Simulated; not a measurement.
Start from `[BH2][AlH][CH2][SiH3]` and change one atom or group to get `[SiH3][CH2][AlH][TeH]`.

PBE0-D4/def2-TZVP geometries, multiplicity 1. Each molecule was computed in one conformer, which needn't be the lowest.

Elements past krypton have def2 core potentials.  Spin–orbit coupling is left out; it splits and shifts lone-pair levels of the heavy atoms by tenths of an eV.

| property | `[BH2][AlH][CH2][SiH3]` |
| --- | --- |
| size of the dipole moment (B3LYP/def2-TZVPP) / D | 1.04 |
| LUMO energy (PBE0/def2-TZVPP) / eV | -2.34 |
| HOMO energy (PBE/def2-TZVPP) / eV | -6.21 |
| LUMO energy (PBE/def2-TZVPP) / eV | -3.34 |
| HOMO energy (B3LYP/def2-TZVPP) / eV | -7.18 |
| HOMO energy (ωB97M-V/def2-TZVPP) / eV | -9.50 |

**Question.** Give the same properties after the change, and the shifts. (An estimate is asked.)

**Answer.** Computed: 
```tsv
property	`[SiH3][CH2][AlH][TeH]`	shift
size of the dipole moment (B3LYP/def2-TZVPP) / D	1.26	0.22
LUMO energy (PBE0/def2-TZVPP) / eV	-1.36	0.98
HOMO energy (PBE/def2-TZVPP) / eV	-5.79	0.42
LUMO energy (PBE/def2-TZVPP) / eV	-2.07	1.27
HOMO energy (B3LYP/def2-TZVPP) / eV	-6.53	0.65
HOMO energy (ωB97M-V/def2-TZVPP) / eV	-8.79	0.71
```

With PBE0 the HOMO rises by 0.61 eV and the LUMO rises by 0.98 eV, so the gap widens by about 0.37 eV. PBE moves the HOMO by 0.42 eV and ωB97M-V by 0.71 eV. Dipoles are sizes alone; their direction can turn.

B3LYP here is the variant with VWN-RPA as its local correlation; programs differ in this.

Positive LUMOs are unbound, so they and the gaps depend on the basis.

Wall-clock times of runs on species here (11 to 12 atoms): PBE0-D4/def2-TZVPP single point (2 runs), 4.1 to 4.3 s each on 2 to 4 threads; B97M-V/def2-TZVPP single point, 15 s on 2 threads; PBE0-D4/def2-TZVP relaxation (2 runs), 26 to 68 s each on 2 to 4 threads; PBE0-D4/def2-TZVP vibrational analysis, 3.5 min on 2 threads. They ran on Arm Neoverse V1 or Arm Neoverse V2. The hosts were shared, so the times are rough. The program was a development build.
